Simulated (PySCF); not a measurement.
**Basis-set dependence of population analyses: 3-fluoropyridine**

Species: 3-fluoropyridine, C₅H₄FN.
Structure used (PBE0-D3(BJ)/def2-SVP), in Å, numbered top down from 1:
```xyz
11
C5H4FN angstrom
F      2.3865    0.1711    0.0514
C      1.0705   -0.0102    0.0134
C      0.2111    1.0792    0.0280
C     -1.1559    0.8179   -0.0098
C     -1.5839   -0.5091   -0.0601
N     -0.7480   -1.5442   -0.0756
C      0.5569   -1.3043   -0.0398
H      0.6138    2.0934    0.0682
H     -1.8808    1.6347    0.0002
H     -2.6536   -0.7433   -0.0892
H      1.2447   -2.1573   -0.0528
```

PBE0 throughout (PySCF), one geometry, spherical d and f functions. Isolated species at its PBE0-D3(BJ)/def2-SVP geometry, gas phase. The first 7 of 11 kinds of atom are listed.

Mulliken charges (e):

| basis | functions | F1 | C2 | C3 | C4 | C5 | N6 | C7 |
| --- | --- | --- | --- | --- | --- | --- | --- | --- |
| STO-3G | 39 | -0.058 | +0.103 | -0.103 | -0.083 | -0.004 | -0.228 | -0.018 |
| pcSseg-0 | 71 | -0.355 | +0.186 | -0.155 | -0.312 | +0.106 | -0.653 | +0.136 |
| 6-31G | 71 | -0.317 | +0.304 | -0.171 | -0.167 | -0.020 | -0.383 | -0.043 |
| 6-31G* | 106 | -0.315 | +0.406 | -0.217 | -0.182 | -0.009 | -0.372 | -0.078 |
| cc-pVDZ | 118 | -0.155 | +0.092 | +0.025 | -0.062 | +0.104 | -0.213 | +0.083 |
| def2-SVP | 118 | -0.197 | +0.207 | -0.021 | -0.060 | +0.047 | -0.161 | +0.005 |
| pcSseg-1 | 139 | -0.263 | +0.224 | -0.092 | -0.173 | +0.138 | -0.405 | +0.086 |
| aug-cc-pVDZ | 197 | -0.582 | +0.870 | +0.568 | +0.996 | +0.107 | -0.363 | +0.295 |
| 6-311+G(2d,p) | 213 | -0.324 | +0.271 | -0.008 | +0.014 | -0.139 | -0.278 | -0.047 |
| def2-TZVP | 241 | -0.183 | +0.287 | -0.206 | -0.076 | -0.066 | -0.199 | -0.103 |
| cc-pVTZ | 266 | -0.150 | +0.236 | -0.164 | -0.128 | -0.056 | -0.156 | -0.116 |
| IGLO-III | 285 | -0.233 | +0.302 | -0.116 | -0.072 | +0.016 | -0.345 | -0.012 |
| pcSseg-2 | 308 | -0.257 | +0.292 | -0.023 | -0.067 | +0.119 | -0.299 | +0.051 |

IAO charges (e):

| basis | functions | F1 | C2 | C3 | C4 | C5 | N6 | C7 |
| --- | --- | --- | --- | --- | --- | --- | --- | --- |
| STO-3G | 39 | -0.071 | +0.133 | -0.167 | -0.143 | -0.072 | -0.170 | -0.097 |
| pcSseg-0 | 71 | -0.227 | +0.236 | -0.168 | -0.166 | -0.040 | -0.240 | -0.065 |
| 6-31G | 71 | -0.241 | +0.244 | -0.168 | -0.165 | -0.044 | -0.243 | -0.069 |
| 6-31G* | 106 | -0.250 | +0.272 | -0.165 | -0.163 | -0.022 | -0.260 | -0.050 |
| cc-pVDZ | 118 | -0.251 | +0.272 | -0.169 | -0.166 | -0.024 | -0.254 | -0.052 |
| def2-SVP | 118 | -0.250 | +0.269 | -0.165 | -0.163 | -0.022 | -0.253 | -0.050 |
| pcSseg-1 | 139 | -0.257 | +0.269 | -0.166 | -0.169 | -0.024 | -0.262 | -0.050 |
| aug-cc-pVDZ | 197 | -0.264 | +0.273 | -0.166 | -0.171 | -0.023 | -0.267 | -0.049 |
| 6-311+G(2d,p) | 213 | -0.265 | +0.273 | -0.166 | -0.170 | -0.022 | -0.268 | -0.048 |
| def2-TZVP | 241 | -0.265 | +0.277 | -0.167 | -0.170 | -0.022 | -0.267 | -0.049 |
| cc-pVTZ | 266 | -0.262 | +0.277 | -0.168 | -0.170 | -0.023 | -0.264 | -0.050 |
| IGLO-III | 285 | -0.265 | +0.275 | -0.167 | -0.171 | -0.023 | -0.268 | -0.049 |
| pcSseg-2 | 308 | -0.265 | +0.277 | -0.167 | -0.171 | -0.022 | -0.267 | -0.049 |

Hirshfeld charges (e):

```json
{"basis": "STO-3G", "functions": "39", "F1": "-0.015", "C2": "+0.072", "C3": "-0.042", "C4": "-0.022", "C5": "+0.025", "N6": "-0.167", "C7": "+0.011"}
{"basis": "pcSseg-0", "functions": "71", "F1": "-0.074", "C2": "+0.082", "C3": "-0.049", "C4": "-0.042", "C5": "+0.011", "N6": "-0.149", "C7": "-0.003"}
{"basis": "6-31G", "functions": "71", "F1": "-0.083", "C2": "+0.082", "C3": "-0.047", "C4": "-0.041", "C5": "+0.012", "N6": "-0.167", "C7": "+0.001"}
{"basis": "6-31G*", "functions": "106", "F1": "-0.074", "C2": "+0.083", "C3": "-0.046", "C4": "-0.043", "C5": "+0.011", "N6": "-0.166", "C7": "+0.002"}
{"basis": "cc-pVDZ", "functions": "118", "F1": "-0.063", "C2": "+0.077", "C3": "-0.050", "C4": "-0.045", "C5": "+0.008", "N6": "-0.143", "C7": "-0.005"}
{"basis": "def2-SVP", "functions": "118", "F1": "-0.070", "C2": "+0.084", "C3": "-0.050", "C4": "-0.045", "C5": "+0.010", "N6": "-0.149", "C7": "-0.003"}
{"basis": "pcSseg-1", "functions": "139", "F1": "-0.074", "C2": "+0.084", "C3": "-0.050", "C4": "-0.046", "C5": "+0.010", "N6": "-0.156", "C7": "-0.002"}
{"basis": "aug-cc-pVDZ", "functions": "197", "F1": "-0.077", "C2": "+0.082", "C3": "-0.050", "C4": "-0.048", "C5": "+0.006", "N6": "-0.159", "C7": "-0.003"}
{"basis": "6-311+G(2d,p)", "functions": "213", "F1": "-0.080", "C2": "+0.081", "C3": "-0.049", "C4": "-0.047", "C5": "+0.007", "N6": "-0.162", "C7": "-0.001"}
{"basis": "def2-TZVP", "functions": "241", "F1": "-0.077", "C2": "+0.082", "C3": "-0.049", "C4": "-0.047", "C5": "+0.008", "N6": "-0.158", "C7": "-0.002"}
{"basis": "cc-pVTZ", "functions": "266", "F1": "-0.073", "C2": "+0.082", "C3": "-0.050", "C4": "-0.047", "C5": "+0.008", "N6": "-0.154", "C7": "-0.003"}
{"basis": "IGLO-III", "functions": "285", "F1": "-0.078", "C2": "+0.083", "C3": "-0.050", "C4": "-0.047", "C5": "+0.007", "N6": "-0.159", "C7": "-0.003"}
{"basis": "pcSseg-2", "functions": "308", "F1": "-0.079", "C2": "+0.084", "C3": "-0.049", "C4": "-0.047", "C5": "+0.007", "N6": "-0.159", "C7": "-0.002"}
```

ESP-fitted charges (e):

```tsv
basis	functions	F1	C2	C3	C4	C5	N6	C7
STO-3G	39	-0.054	-0.039	+0.123	-0.416	+0.433	-0.585	+0.327
pcSseg-0	71	-0.203	+0.070	+0.075	-0.568	+0.509	-0.712	+0.353
6-31G	71	-0.198	+0.040	+0.117	-0.548	+0.489	-0.694	+0.361
6-31G*	106	-0.124	-0.030	+0.102	-0.486	+0.385	-0.585	+0.304
cc-pVDZ	118	-0.132	-0.008	+0.083	-0.464	+0.356	-0.544	+0.272
def2-SVP	118	-0.149	0.000	+0.099	-0.489	+0.408	-0.593	+0.312
pcSseg-1	139	-0.151	-0.025	+0.117	-0.538	+0.438	-0.638	+0.343
aug-cc-pVDZ	197	-0.165	+0.006	+0.118	-0.528	+0.405	-0.611	+0.314
6-311+G(2d,p)	213	-0.166	+0.013	+0.103	-0.517	+0.388	-0.604	+0.302
def2-TZVP	241	-0.157	+0.003	+0.107	-0.509	+0.389	-0.595	+0.303
cc-pVTZ	266	-0.146	-0.011	+0.108	-0.497	+0.381	-0.582	+0.301
IGLO-III	285	-0.161	0.000	+0.115	-0.512	+0.398	-0.608	+0.316
pcSseg-2	308	-0.171	+0.016	+0.114	-0.523	+0.417	-0.620	+0.321
```

Problem. Which scheme is steadiest as the basis changes?

Solution. Largest range over the bases for any column: Hirshfeld 0.07 e, ESP-fitted 0.17 e, IAO 0.19 e, Mulliken 1.31 e. Hirshfeld charges move least and Mulliken charges most, counted in e. Without the minimal STO-3G basis the ranges are Hirshfeld 0.02, ESP-fitted 0.17, IAO 0.04, Mulliken 1.31 e.

Problem. How much do the charges still move between the two largest bases, IGLO-III and pcSseg-2?

Solution. At most, over all atoms: Mulliken 0.104 e, IAO 0.001 e, Hirshfeld 0.001 e, ESP-fitted 0.019 e.

Problem. What do the same runs give for the total energy, the frontier levels and the dipole moment?

Solution. 
```tsv
basis	energy (Eh)	HOMO (eV)	LUMO (eV)	μ (D)
STO-3G	-342.6456	-4.79	2.00	1.90
pcSseg-0	-346.3356	-7.44	-1.14	2.31
6-31G	-347.0382	-7.31	-0.83	2.31
6-31G*	-347.1287	-7.33	-0.72	1.98
cc-pVDZ	-347.1588	-7.44	-0.87	1.87
def2-SVP	-346.8795	-7.55	-0.99	1.98
pcSseg-1	-347.0959	-7.67	-1.12	2.05
aug-cc-pVDZ	-347.1791	-7.60	-1.16	2.03
6-311+G(2d,p)	-347.2347	-7.61	-1.17	2.06
def2-TZVP	-347.2663	-7.58	-1.11	2.00
cc-pVTZ	-347.2533	-7.54	-1.05	1.96
IGLO-III	-347.2712	-7.60	-1.16	2.03
pcSseg-2	-347.2647	-7.63	-1.17	2.04
```

The dipole is fixed by the density alone, so its range of 0.44 D shows that the density itself changes with the basis, not only its division among atoms.

Cost: 13 timed runs behind this (inputs of 11 atoms) needed 3.5 to 40 s of wall time each (median 18 s), on one thread (processor not recorded). Among them: PBE0/STO-3G NMR shielding, 3.5 s; PBE0/6-31G NMR shielding, 7.4 s; PBE0/6-31G* NMR shielding, 11 s; PBE0/aug-cc-pVDZ NMR shielding, 18 s; PBE0/IGLO-III NMR shielding, 29 s; PBE0/pcSseg-2 NMR shielding, 40 s. Each time covers all that its run computed.
